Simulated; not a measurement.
Two isomers of CH6BNSi: A = `B[SiH2]C=N`, B = `C=NB[SiH3]`.

Computed with an electronic-structure code on PBE0-D4/def2-TZVP structures; ΔE is electronic, products minus reactants. CCSD(T)/CBS is the MP2 limit (def2-TZVPP, def2-QZVPP) plus CCSD(T) − MP2 in def2-TZVPP, frozen cores. DFT in def2-TZVPP. B3LYP here is the variant with VWN-RPA as its local correlation; programs differ in this. One conformer a species, not always the lowest.

A:

Z-matrix (Å, degrees):
```
Si
C 1 1.897
B 1 2.006 2 112.2
H 1 1.490 2 106.5 3 -127.3
H 1 1.496 2 108.4 3 115.8
N 2 1.268 1 126.1 3 122.7
H 2 1.098 1 118.0 3 -56.3
H 3 1.196 1 119.7 2 40.2
H 3 1.195 1 122.6 2 -141.7
H 6 1.023 2 111.3 1 0.8
```

B:

```xyz
10

C    -0.488   -2.102    0.495
N    -0.556   -0.860    0.492
B    -0.599    0.483    0.464
Si    0.737    1.484   -0.668
H     0.131   -2.634    1.222
H    -1.046   -2.702   -0.228
H    -1.435    1.042    1.116
H     1.548    2.408    0.175
H     0.038    2.316   -1.688
H     1.670    0.566   -1.379
```

**Question.** Which is lower in electronic energy at CCSD(T)/CBS, and by how much? (Best estimate.)

**Answer.** The calculation gave: B, by 34.9 kcal/mol.

**Question.** Give E(B) − E(A) in kcal/mol with r2SCAN-D4, B3LYP-D4, PBE0-D4, LDA (SPW92), CCSD(T)/def2-TZVPP, B2PLYP, B3LYP. (Best estimate.)

**Answer.** The program gave: r2SCAN-D4 -39.2, B3LYP-D4 -38.5, PBE0-D4 -38.1, LDA (SPW92) -44.8, CCSD(T)/def2-TZVPP -35.1, B2PLYP -37.4, B3LYP -38.7. None reverses the order clearly.

**Question.** Does the order hold for the free energy at 298.15 K (harmonic terms from PBE0-D4)? (Best estimate.)

**Answer.** The calculation gave: Yes: G(B) − G(A) = -34.3 kcal/mol, for one conformer each.

Largest T1 diagnostic: 0.017.

From PBE to PBE0 (25 % exact exchange), in def2-TZVPP and without D4, E(B) − E(A) moves by +1.8 kcal/mol. Leaving LDA and LC-ωPBE aside and taking each functional with its dispersion term where it has one, the values, not all of them listed here, spread over 5.1 kcal/mol, from PBE-D4 to ωB97X-V. LDA lies −4.8 kcal/mol from PBE without D4.

Wall times of runs on species here (10 atoms): PBE0-D4/def2-TZVPP single point (2 runs), 2.6 to 4.7 s each; PBE-D4/def2-TZVPP single point (2 runs), 2.6 to 5 s each; B3LYP-D4/def2-TZVPP single point (2 runs), 4 to 9 s each; wB97X-V/def2-TZVPP single point (2 runs), 8 to 14 s each; CCSD(T)/def2-TZVPP single point (2 runs), 63 to 83 s each; PBE0-D4/def2-TZVP vibrational analysis (2 runs), 2 to 3.7 min each. They ran on 2 threads of Arm Neoverse V2 or Intel Xeon Platinum 8259CL. The hosts were shared, and the program was a development build.
